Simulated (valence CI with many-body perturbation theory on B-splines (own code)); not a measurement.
# Pa⁸⁺: electric-dipole lines

Method: configuration interaction combined with many-body perturbation theory (CI+MBPT): five valence electrons over a frozen Dirac-Fock core [Xe] 4f14 5d10, a basis of 7 s, 7 p, 7 d, 7 f, 4 g, 2 h functions for each j, with the one-electron correlation potential Σ1 (screened to all orders), the two-electron term Σ2, the three-electron term Σ3, Breit, model QED; selected single and double excitations, second order for the rest, scaled by the run's own slope (own B-spline code, finite nucleus).

No measured levels were compared; by estimate levels hold to about 250 cm⁻¹ or 0.2 % of their energy and the worst to 1 %, as in measured heavy ions of charge 2 to 7; those with d or f electrons hold less well. Among the levels kept, up to 1800 cm⁻¹ of a level comes from second order outside the variational space, and about a tenth of that is noise between levels of different J, which matters for small intervals.

Lines 51 to 100 of 521 in falling wavelength, among levels below 430170 cm⁻¹, chosen from the strongest by gf and those to the six lowest levels. Wavelengths and rates use the calculated energies, so an error of 400 cm⁻¹ moves a line at 736.1 Å by 0.29 % and its rate by three times that or more. Electric multipoles are in the length gauge, E1 and E2 with the static RPA response of the core. Weak lines are less certain than strong ones. Lines between different terms over intervals too small for the method are left out, as are lines whose strength nearly cancels. Where a level lies close to another of its J and parity, the split of strength between their lines is uncertain. The highest levels of a list are the least certain.

Levels are named by their leading jj configuration (3d3/2^4 stands for four electrons in 3d with j = 3/2), which in mixed levels can hold well under half, so a name can repeat and another be missing. Letters in brackets count levels of one name in rising energy.

```tsv
λ vac (Å)	Upper	Lower	A (s⁻¹)	S (a.u.)
736.1	(5f7/2 6s^2 6p1/2 6d3/2) J=9/2 [b]	(5f7/2^2 6s^2 6p1/2) J=11/2	2.34e+08	4.60e-01
734.3	(6s^2 6p1/2^2 6d3/2) J=3/2	(6s^2 6p1/2 6p3/2^2) J=5/2	5.32e+08	4.16e-01
733.9	(5f5/2 6s 6p1/2 6p3/2^2) J=9/2 [b]	(5f7/2 6s^2 6p3/2^2) J=11/2	1.36e+08	2.66e-01
730.4	(6s^2 6p1/2 6p3/2 6d5/2) J=7/2 [a]	(5f7/2 6s^2 6p1/2 6p3/2) J=9/2 [a]	1.37e+09	2.11e+00
730.1	(5f5/2 6s^2 6p1/2 6d3/2) J=7/2 [b]	(5f5/2 5f7/2 6s^2 6p1/2) J=7/2 [a]	3.42e+08	5.25e-01
728.3	(5f7/2^2 6s 6p1/2^2) J=13/2 [b]	(5f5/2 5f7/2 6s^2 6p1/2) J=13/2 [b]	1.75e+08	4.67e-01
728.2	(6s^2 6p3/2^2 6d5/2) J=5/2	(5f7/2 6s^2 6p3/2^2) J=7/2	5.77e+08	6.59e-01
727.5	(5f5/2 5f7/2 6s 6p1/2^2) J=7/2 [a]	(5f5/2 5f7/2 6s^2 6p1/2) J=9/2 [b]	1.75e+08	2.66e-01
725.7	(5f5/2 6s^2 6p1/2 6d3/2) J=5/2 [b]	(5f5/2 5f7/2 6s^2 6p1/2) J=7/2 [a]	3.72e+08	4.21e-01
723.5	(5f7/2 6s 6p1/2 6p3/2^2) J=7/2 [a]	(5f7/2 6s^2 6p3/2^2) J=9/2	3.67e+08	5.49e-01
720.9	(5f5/2 6s^2 6p1/2 6d5/2) J=9/2	(5f7/2 6s^2 6p3/2^2) J=11/2	1.52e+08	2.81e-01
720.5	(5f5/2 5f7/2 6s 6p1/2^2) J=9/2 [a]	(5f7/2^2 6s^2 6p1/2) J=11/2	2.04e+08	3.77e-01
717.6	(6s^2 6p1/2 6p3/2 6d5/2) J=9/2	(5f7/2 6s^2 6p1/2 6p3/2) J=11/2	1.23e+09	2.25e+00
715.5	(5f7/2 6s 6p1/2^2 6p3/2) J=11/2	(5f7/2 6s^2 6p1/2 6p3/2) J=11/2	3.41e+08	7.41e-01
715.1	(5f5/2 6s 6p1/2 6p3/2^2) J=9/2 [d]	(5f7/2^2 6s^2 6p1/2) J=9/2	1.97e+08	3.56e-01
714.7	(5f5/2 5f7/2 6s 6p1/2^2) J=5/2	(5f7/2^2 6s^2 6p1/2) J=7/2	2.72e+08	2.94e-01
712.9	(5f7/2 6s 6p1/2 6p3/2^2) J=13/2	(5f7/2 6s^2 6p3/2^2) J=11/2	1.54e+08	3.84e-01
712.4	(5f5/2 6s 6p1/2 6p3/2^2) J=9/2 [c]	(5f7/2^2 6s^2 6p1/2) J=11/2	4.46e+08	7.95e-01
711.8	(6s^2 6p1/2 6p3/2 6d3/2) J=5/2 [b]	(5f7/2 6s^2 6p1/2 6p3/2) J=7/2 [b]	2.37e+08	2.53e-01
711.5	(5f7/2^2 6s 6p1/2^2) J=13/2 [a]	(5f7/2^2 6s^2 6p1/2) J=11/2	2.37e+08	5.89e-01
710.5	(5f5/2 6s^2 6p1/2 6d5/2) J=11/2	(5f5/2 5f7/2 6s^2 6p1/2) J=13/2 [a]	8.91e+08	1.89e+00
707.7	(5f7/2 6s^2 6p1/2 6d5/2) J=9/2 [a]	(5f5/2 5f7/2 6s^2 6p1/2) J=11/2 [a]	3.04e+08	5.31e-01
707.4	(5f5/2 6s^2 6p1/2 6d5/2) J=5/2 [b]	(5f5/2 5f7/2 6s^2 6p1/2) J=7/2 [a]	4.14e+08	4.33e-01
707.1	(5f5/2 5f7/2 6s 6p1/2^2) J=7/2 [b]	(5f5/2 5f7/2 6s^2 6p1/2) J=7/2 [c]	2.29e+08	3.20e-01
707.0	(6s^2 6p3/2^2 6d5/2) J=7/2	(5f5/2 6s^2 6p3/2^2) J=9/2	1.98e+08	2.77e-01
706.3	(5f5/2 6s 6p1/2 6p3/2^2) J=7/2 [c]	(5f5/2 5f7/2 6s^2 6p1/2) J=9/2 [b]	7.45e+08	1.04e+00
705.4	(5f5/2 6s 6p1/2^2 6p3/2) J=9/2	(5f7/2 6s^2 6p1/2 6p3/2) J=7/2 [a]	2.68e+08	4.64e-01
704.9	(5f5/2 6s 6p1/2 6p3/2^2) J=9/2 [b]	(5f5/2 6s^2 6p3/2^2) J=7/2	1.61e+08	2.79e-01
704.7	(5f7/2 6s^2 6p1/2 6d5/2) J=5/2	(5f5/2 5f7/2 6s^2 6p1/2) J=7/2 [b]	2.87e+08	2.98e-01
703.9	(6s^2 6p3/2^2 6d5/2) J=9/2	(5f7/2 6s^2 6p3/2^2) J=11/2	8.92e+08	1.54e+00
701.1	(5f7/2 6s 6p1/2 6p3/2^2) J=5/2 [b]	(5f5/2 5f7/2 6s^2 6p1/2) J=7/2 [b]	2.71e+08	2.77e-01
698.5	(5f5/2 6s 6p1/2^2 6p3/2) J=5/2 [b]	(5f7/2 6s^2 6p1/2 6p3/2) J=7/2 [a]	3.36e+08	3.40e-01
697.9	(6s^2 6p1/2 6p3/2 6d3/2) J=5/2 [b]	(5f5/2 6s^2 6p1/2 6p3/2) J=5/2 [b]	2.46e+08	2.47e-01
695.7	(6s^2 6p1/2 6p3/2 6d5/2) J=1/2	(5f7/2 6s^2 6p1/2 6p3/2) J=3/2	8.16e+08	2.71e-01
694.8	(5f5/2 6s 6p1/2^2 6p3/2) J=7/2 [a]	(5f5/2 6s^2 6p1/2 6p3/2) J=9/2	6.22e+08	8.24e-01
694.6	(5f7/2 6s 6p1/2 6p3/2^2) J=7/2 [c]	(5f5/2 5f7/2 6s^2 6p1/2) J=9/2 [b]	2.93e+08	3.87e-01
693.1	(6s^2 6p3/2^2 6d5/2) J=9/2	(5f7/2 6s^2 6p3/2^2) J=9/2	2.25e+08	3.69e-01
692.8	(5f5/2 6s^2 6p1/2 6d5/2) J=7/2	(5f5/2 5f7/2 6s^2 6p1/2) J=9/2 [a]	4.35e+08	5.72e-01
691.1	(5f5/2 5f7/2 6s 6p1/2^2) J=11/2	(5f5/2 5f7/2 6s^2 6p1/2) J=11/2 [a]	2.04e+08	3.98e-01
689.2	(5f7/2 6s^2 6p1/2 6d5/2) J=9/2 [b]	(5f7/2^2 6s^2 6p1/2) J=11/2	6.00e+08	9.70e-01
688.3	(5f5/2 5f7/2 6s 6p1/2^2) J=7/2 [a]	(5f5/2 5f7/2 6s^2 6p1/2) J=5/2 [a]	2.18e+08	2.81e-01
688.0	(5f7/2 6s 6p1/2 6p3/2^2) J=5/2 [a]	(5f5/2 6s^2 6p3/2^2) J=7/2	2.70e+08	2.60e-01
686.3	(5f5/2^2 6s 6p1/2^2) J=7/2	(5f5/2^2 6s^2 6p1/2) J=9/2	7.40e+08	9.45e-01
686.3	(5f5/2 5f7/2 6s 6p1/2^2) J=7/2 [b]	(5f5/2 5f7/2 6s^2 6p1/2) J=9/2 [b]	1.93e+08	2.46e-01
684.9	(6s^2 6p3/2^2 6d5/2) J=7/2	(5f7/2 6s^2 6p3/2^2) J=9/2	4.05e+08	5.14e-01
684.2	(5f5/2 6s 6p1/2 6p3/2^2) J=9/2 [d]	(5f5/2 5f7/2 6s^2 6p1/2) J=9/2 [b]	2.67e+08	4.22e-01
683.8	(5f7/2 6s^2 6p1/2 6d5/2) J=11/2	(5f7/2^2 6s^2 6p1/2) J=11/2	2.37e+08	4.48e-01
683.6	(6s^2 6p1/2 6p3/2 6d3/2) J=3/2 [b]	(5f5/2 6s^2 6p1/2 6p3/2) J=5/2 [b]	5.84e+08	3.68e-01
682.6	(5f7/2 6s 6p1/2 6p3/2^2) J=11/2 [c]	(5f7/2 6s^2 6p3/2^2) J=9/2	2.38e+08	4.49e-01
682.1	(5f5/2 6s^2 6p1/2 6d5/2) J=3/2	(5f5/2 5f7/2 6s^2 6p1/2) J=5/2 [b]	4.77e+08	2.99e-01
```

Run time: the calculation behind this took 20 min of wall time on one thread of Intel Xeon 6975P-C (Granite Rapids). The host was shared with other jobs.
